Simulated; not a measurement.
`O=C=[N][GeH3]` and `O=C=[N][AlH2]` differ in one atom or group.

PBE0-D4/def2-TZVP geometries, multiplicity 1.

Scalar relativity is left out up to krypton.

| property | `O=C=[N][GeH3]` |
| --- | --- |
| size of the dipole moment (PBE/def2-TZVPP) / D | 2.75 |
| HOMO–LUMO gap (B3LYP/def2-TZVPP) / eV | 7.92 |
| LUMO energy (ωB97M-V/def2-TZVPP) / eV | 1.80 |
| size of the dipole moment (ωB97M-V/def2-TZVPP) / D | 2.89 |
| HOMO energy (ωB97M-V/def2-TZVPP) / eV | -10.64 |
| size of the dipole moment (B3LYP/def2-TZVPP) / D | 2.90 |

**Question.** What does the change do to each property? (An estimate is asked.)

**Answer.** The calculation gave: 
| property | `O=C=[N][AlH2]` | shift |
| --- | --- | --- |
| size of the dipole moment (PBE/def2-TZVPP) / D | 1.89 | -0.86 |
| HOMO–LUMO gap (B3LYP/def2-TZVPP) / eV | 6.19 | -1.73 |
| LUMO energy (ωB97M-V/def2-TZVPP) / eV | -0.09 | -1.89 |
| size of the dipole moment (ωB97M-V/def2-TZVPP) / D | 2.05 | -0.84 |
| HOMO energy (ωB97M-V/def2-TZVPP) / eV | -10.54 | 0.10 |
| size of the dipole moment (B3LYP/def2-TZVPP) / D | 2.06 | -0.84 |

With PBE0 the HOMO rises by 0.06 eV and the LUMO falls by 1.74 eV, so the gap narrows by about 1.80 eV. PBE moves the HOMO by 0.01 eV and ωB97M-V by 0.10 eV. Dipoles are sizes alone; their direction can turn.

B3LYP here is the variant with VWN-RPA as its local correlation; programs differ in this.

Positive LUMOs are unbound, so they and the gaps depend on the basis.

Wall times of runs on species here (6 to 7 atoms): PBE0-D4/def2-TZVPP single point (2 runs), 1.4 to 1.9 s each; B97M-V/def2-TZVPP single point (2 runs), 3.6 to 5 s each; wB97M-V/def2-TZVPP single point (2 runs), 5.5 to 7 s each; PBE0-D4/def2-TZVP relaxation (2 runs), 9 to 21 s each; PBE0-D4/def2-TZVP vibrational analysis (2 runs), 50 to 85 s each. They ran on 2 threads of AMD EPYC 7R13. The hosts were shared, so the times are rough. The program was a development build.
